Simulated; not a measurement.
Relaxation of C2H8Ga2 (intended: SMILES [CH3][GaH][CH2][GaH2]; torsions set: C1-Ga2-C3-Ga4 = 180 deg, H5-C1-Ga2-C3 = -120 deg, Ga2-C3-Ga4-H11 = -120 deg). Method: B3LYP (VWN5)-D3(BJ)/def2-TZVP, restricted.

Input:
```yaml
crystal:
  periodic: [false, false, false]
  atoms:
    - { symbol: C, position_ang: [1.3166, 1.5607, 1.3599] }
    - { symbol: Ga, position_ang: [0.3004, -0.0832, 0.7767] }
    - { symbol: C, position_ang: [-0.5102, -0.0825, -1.0801] }
    - { symbol: Ga, position_ang: [-1.4381, -1.7139, -1.4742] }
    - { symbol: H, position_ang: [2.362, 1.3128, 1.5998] }
    - { symbol: H, position_ang: [1.2255, 2.3566, 0.6093] }
    - { symbol: H, position_ang: [0.8474, 1.9287, 2.3034] }
    - { symbol: H, position_ang: [-0.6942, -0.7143, 1.9476] }
    - { symbol: H, position_ang: [-1.1366, 0.8048, -1.2263] }
    - { symbol: H, position_ang: [0.3587, 0.0336, -1.7781] }
    - { symbol: H, position_ang: [-0.9003, -2.6007, -2.7698] }
    - { symbol: H, position_ang: [-1.7312, -2.8026, -0.2683] }
basis:
  gaussian: { orbitals: def2-TZVP }
hamiltonian:
  xc: b3lyp5
  dispersion: d3bj
magnetization:
  spin_polarized: false
relax:
  f_tol: 0.004
  max_steps: 150
  escape_saddle: false
```

Output:

```
[...]
the calculation of the forces begins
reference -106955.25646060 eV, -3930.5331780504 hartree; 41, 41 occupied and 165, 165 virtual orbitals, 1518 factors
relax step  22: F+E_penalty+E_count = -106955.65406696 eV  Δ(F+E_penalty+E_count) = -2.681e-5 eV  max|allowed force component| = 4.311e-3 eV/Å  Δτ_max = 0.0158 Å  (31 SCF iters, accepted)
these checks for a lower state are left out or cut short: starts, cluster_reference, orbital_swaps, neighbouring_geometries, increment
integrals: 0.17 GiB planned
1518 factors; their error is unknown
mean field: 1.47 GiB planned
mean field -106955.25608095 eV, -3930.5331640985 hartree, gradient 1.6e-5 eV, S^2 0.000000; 0 other end points of the search recorded, 0 dependent functions left out
the calculation of the forces begins
reference -106955.25640852 eV, -3930.5331761366 hartree; 41, 41 occupied and 165, 165 virtual orbitals, 1518 factors
relax step  23: F+E_penalty+E_count = -106955.65407610 eV  Δ(F+E_penalty+E_count) = -9.143e-6 eV  max|allowed force component| = 2.391e-3 eV/Å  Δτ_max = 0.0073 Å  (32 SCF iters, accepted)
these checks for a lower state are left out or cut short: starts, cluster_reference, orbital_swaps, neighbouring_geometries, increment
integrals: 0.17 GiB planned
1518 factors; their error is unknown
mean field: 1.47 GiB planned
mean field -106955.25606298 eV, -3930.5331634380 hartree, gradient 1.6e-5 eV, S^2 0.000000; 0 other end points of the search recorded, 0 dependent functions left out
the calculation of the forces begins
reference -106955.25639057 eV, -3930.5331754767 hartree; 41, 41 occupied and 165, 165 virtual orbitals, 1518 factors
relax step  24: F+E_penalty+E_count = -106955.65408144 eV  Δ(F+E_penalty+E_count) = -5.341e-6 eV  max|allowed force component| = 4.066e-3 eV/Å  Δτ_max = 0.0067 Å  (32 SCF iters, accepted)
these checks for a lower state are left out or cut short: starts, cluster_reference, orbital_swaps, neighbouring_geometries, increment
integrals: 0.17 GiB planned
1518 factors; their error is unknown
mean field: 1.47 GiB planned
mean field -106955.25611503 eV, -3930.5331653510 hartree, gradient 1.6e-5 eV, S^2 0.000000; 0 other end points of the search recorded, 0 dependent functions left out
the calculation of the forces begins
reference -106955.25644268 eV, -3930.5331773917 hartree; 41, 41 occupied and 165, 165 virtual orbitals, 1518 factors
relax step  25: F+E_penalty+E_count = -106955.65408879 eV  Δ(F+E_penalty+E_count) = -7.341e-6 eV  max|allowed force component| = 5.713e-3 eV/Å  Δτ_max = 0.0097 Å  (32 SCF iters, accepted)
these checks for a lower state are left out or cut short: starts, cluster_reference, orbital_swaps, neighbouring_geometries, increment
integrals: 0.17 GiB planned
1518 factors; their error is unknown
mean field: 1.47 GiB planned
mean field evaluation 192: about -106955.2562 eV, gradient 2.0e-3 eV
mean field -106955.25615212 eV, -3930.5331667139 hartree, gradient 1.6e-5 eV, S^2 0.000000; 0 other end points of the search recorded, 0 dependent functions left out
the calculation of the forces begins
reference -106955.25647981 eV, -3930.5331787562 hartree; 41, 41 occupied and 165, 165 virtual orbitals, 1518 factors
relax step  26: F+E_penalty+E_count = -106955.65410524 eV  Δ(F+E_penalty+E_count) = -1.646e-5 eV  max|allowed force component| = 7.907e-3 eV/Å  Δτ_max = 0.0153 Å  (31 SCF iters, accepted)
these checks for a lower state are left out or cut short: starts, cluster_reference, orbital_swaps, neighbouring_geometries, increment
integrals: 0.17 GiB planned
1518 factors; their error is unknown
mean field: 1.47 GiB planned
mean field -106955.25621650 eV, -3930.5331690800 hartree, gradient 1.6e-5 eV, S^2 0.000000; 0 other end points of the search recorded, 0 dependent functions left out
the calculation of the forces begins
reference -106955.25654423 eV, -3930.5331811238 hartree; 41, 41 occupied and 165, 165 virtual orbitals, 1518 factors
relax step  27: F+E_penalty+E_count = -106955.65411715 eV  Δ(F+E_penalty+E_count) = -1.191e-5 eV  max|allowed force component| = 1.539e-2 eV/Å  Δτ_max = 0.0203 Å  (31 SCF iters, accepted)
these checks for a lower state are left out or cut short: starts, cluster_reference, orbital_swaps, neighbouring_geometries, increment
integrals: 0.17 GiB planned
1518 factors; their error is unknown
mean field: 1.47 GiB planned
mean field -106955.25624567 eV, -3930.5331701518 hartree, gradient 1.6e-5 eV, S^2 0.000000; 0 other end points of the search recorded, 0 dependent functions left out
the calculation of the forces begins
reference -106955.25657339 eV, -3930.5331821954 hartree; 41, 41 occupied and 165, 165 virtual orbitals, 1518 factors
relax step  28: F+E_penalty+E_count = -106955.65412478 eV  Δ(F+E_penalty+E_count) = -7.627e-6 eV  max|allowed force component| = 1.442e-2 eV/Å  Δτ_max = 0.0059 Å  (32 SCF iters, accepted)
these checks for a lower state are left out or cut short: starts, cluster_reference, orbital_swaps, neighbouring_geometries, increment
integrals: 0.17 GiB planned
1518 factors; their error is unknown
mean field: 1.47 GiB planned
mean field -106955.25627152 eV, -3930.5331711018 hartree, gradient 1.6e-5 eV, S^2 0.000000; 0 other end points of the search recorded, 0 dependent functions left out
the calculation of the forces begins
reference -106955.25659923 eV, -3930.5331831450 hartree; 41, 41 occupied and 165, 165 virtual orbitals, 1518 factors
relax step  29: F+E_penalty+E_count = -106955.65413688 eV  Δ(F+E_penalty+E_count) = -1.210e-5 eV  max|allowed force component| = 8.788e-3 eV/Å  Δτ_max = 0.0025 Å  (34 SCF iters, accepted)
these checks for a lower state are left out or cut short: starts, cluster_reference, orbital_swaps, neighbouring_geometries, increment
integrals: 0.17 GiB planned
1518 factors; their error is unknown
mean field: 1.47 GiB planned
mean field -106955.25627949 eV, -3930.5331713947 hartree, gradient 2.4e-5 eV, S^2 0.000000; 0 other end points of the search recorded, 0 dependent functions left out
the calculation of the forces begins
reference -106955.25660719 eV, -3930.5331834374 hartree; 41, 41 occupied and 165, 165 virtual orbitals, 1518 factors
relax step  30: F+E_penalty+E_count = -106955.65414306 eV  Δ(F+E_penalty+E_count) = -6.188e-6 eV  max|allowed force component| = 5.312e-4 eV/Å  Δτ_max = 0.0025 Å  (23 SCF iters, accepted)
these checks for a lower state are left out or cut short: starts, cluster_reference, orbital_swaps, neighbouring_geometries, increment
integrals: 0.17 GiB planned
1518 factors; their error is unknown
mean field: 1.47 GiB planned
mean field evaluation 224: about -106955.2562 eV, gradient 3.0e-1 eV
mean field -106955.25631718 eV, -3930.5331727798 hartree, gradient 1.6e-5 eV, S^2 0.000000; 0 other end points of the search recorded, 0 dependent functions left out
the calculation of the forces begins
reference -106955.25664488 eV, -3930.5331848225 hartree; 41, 41 occupied and 165, 165 virtual orbitals, 1518 factors
relax step  31: F+E_penalty+E_count = -106955.65414814 eV  Δ(F+E_penalty+E_count) = -5.079e-6 eV  max|allowed force component| = 1.901e-3 eV/Å  Δτ_max = 0.0094 Å  (32 SCF iters, accepted)
integrals: 0.17 GiB planned
1518 factors; their error is unknown
mean field: 1.47 GiB planned
mean field -106955.25631718 eV, -3930.5331727798 hartree, gradient 2.4e-5 eV, S^2 0.000000; 1 other end points of the search recorded, 0 dependent functions left out
the calculation of the forces begins
reference -106955.25664488 eV, -3930.5331848225 hartree; 41, 41 occupied and 165, 165 virtual orbitals, 1518 factors
Total energy: -106955.65447584 eV, -3930.5478048408 hartree
Atom 0 at     1.539396     1.175027     1.098950 Å, force    -0.000056    -0.001901    -0.000457 eV/Å
Atom 1 at    -0.298076     0.438559     0.994855 Å, force    -0.000918     0.001732     0.000621 eV/Å
Atom 2 at    -1.121810     0.050950    -0.763703 Å, force     0.000152    -0.001424    -0.000182 eV/Å
Atom 3 at    -0.708742    -1.740985    -1.462656 Å, force    -0.000583     0.000314    -0.000050 eV/Å
Atom 4 at     2.187737     0.480119     1.639516 Å, force     0.000503     0.001354    -0.000113 eV/Å
Atom 5 at     1.966575     1.352931     0.111954 Å, force    -0.000086    -0.000081     0.000688 eV/Å
Atom 6 at     1.542412     2.113754     1.657953 Å, force     0.000094    -0.000049    -0.000002 eV/Å
Atom 7 at    -1.113582     0.121857     2.308799 Å, force     0.000343    -0.000368    -0.000287 eV/Å
Atom 8 at    -2.204632     0.144184    -0.662324 Å, force     0.000095     0.000013    -0.000004 eV/Å
Atom 9 at    -0.732524     0.786523    -1.471790 Å, force     0.000212     0.000278    -0.000021 eV/Å
Atom 10 at     0.604160    -1.968323    -2.302766 Å, force    -0.000058    -0.000128    -0.000079 eV/Å
Atom 11 at    -1.660914    -2.954596    -1.148888 Å, force     0.000300     0.000261    -0.000112 eV/Å
Dipole moment:     0.011681     0.201781    -0.044350 e Å
```

Vibrations at the relaxed geometry, end of the output:

```
Atom 4 at     2.187737     0.480119     1.639516 Å, force     0.000502     0.001369    -0.000106 eV/Å
Atom 5 at     1.966575     1.352931     0.111954 Å, force    -0.000084    -0.000053     0.000691 eV/Å
Atom 6 at     1.542412     2.113754     1.657953 Å, force     0.000090    -0.000051    -0.000016 eV/Å
Atom 7 at    -1.113582     0.121857     2.308799 Å, force     0.000350    -0.000376    -0.000276 eV/Å
Atom 8 at    -2.204632     0.144184    -0.662324 Å, force     0.000096     0.000049    -0.000046 eV/Å
Atom 9 at    -0.732524     0.786523    -1.471790 Å, force     0.000223     0.000278    -0.000053 eV/Å
Atom 10 at     0.604160    -1.968323    -2.302766 Å, force    -0.000010    -0.000167    -0.000047 eV/Å
Atom 11 at    -1.660914    -2.954596    -1.148888 Å, force     0.000219     0.000258    -0.000049 eV/Å
Dipole moment:     0.011678     0.201781    -0.044354 e Å
Vibrations: 33.56 41.43 102.15 108.65 162.60 388.26 421.70 469.66 545.32 558.34 589.90 642.53 689.94 717.38 757.83 780.22 874.84 935.89 1231.60 1378.45 1454.86 1458.11 1916.47 1933.63 1938.03 3024.58 3037.15 3087.62 3110.70 3114.88 cm⁻¹, zero-point energy 2.201111 eV
```

Outcome: the intended bonds are there; minimum. Bonds are judged by distance (1.2 times the sum of covalent radii, 1.32 for bridging hydrogen, 1.5 where pieces are held stiffly; atoms across a flat four-ring of two O, N, S or halogen bridges, and doubly bridged s-block atoms, are not joined).
